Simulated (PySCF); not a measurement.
In(H)3(HOMe) (CH₇InO), SMILES CO.[InH3] (of its parts, which are bonded in the computed structure), neutral, multiplicity 1. Atoms are numbered in the order given.

```xyz
10

In     0.6710     0.1691     0.2356
H      1.2753    -1.4579     0.2125
H      1.2388     1.3426    -0.9196
H     -0.1703     0.7379     1.6551
C     -2.4622    -0.7935    -0.3807
O     -1.3274    -0.2272    -1.0098
H     -2.8947    -0.1183     0.3760
H     -2.1285    -1.7110     0.1212
H     -3.2308    -1.0613    -1.1231
H     -1.5780     0.5631    -1.5021
```

Geometry: PBE0-D3(BJ)/def2-SVP. The def2 effective core potentials stand for the cores of In; spin–orbit coupling is left out.

The numbers are results of HF/def2-TZVPD (PySCF), not measurements.

Mulliken values depend strongly on the basis, most of all with diffuse functions as here. ESP charges are fitted to the potential on shells at 1.4 to 2.0 van der Waals radii. Atomic charges (e):

```json
[
 {"atom": "In1", "ESP fit": "0.72", "Mulliken": "0.50"},
 {"atom": "H2", "ESP fit": "-0.27", "Mulliken": "-0.20"},
 {"atom": "H3", "ESP fit": "-0.31", "Mulliken": "-0.20"},
 {"atom": "H4", "ESP fit": "-0.30", "Mulliken": "-0.20"},
 {"atom": "C5", "ESP fit": "-0.12", "Mulliken": "-0.22"},
 {"atom": "O6", "ESP fit": "-0.48", "Mulliken": "-0.54"},
 {"atom": "H7", "ESP fit": "0.10", "Mulliken": "0.20"},
 {"atom": "H8", "ESP fit": "0.14", "Mulliken": "0.15"},
 {"atom": "H9", "ESP fit": "0.10", "Mulliken": "0.18"},
 {"atom": "H10", "ESP fit": "0.42", "Mulliken": "0.35"}
]
```
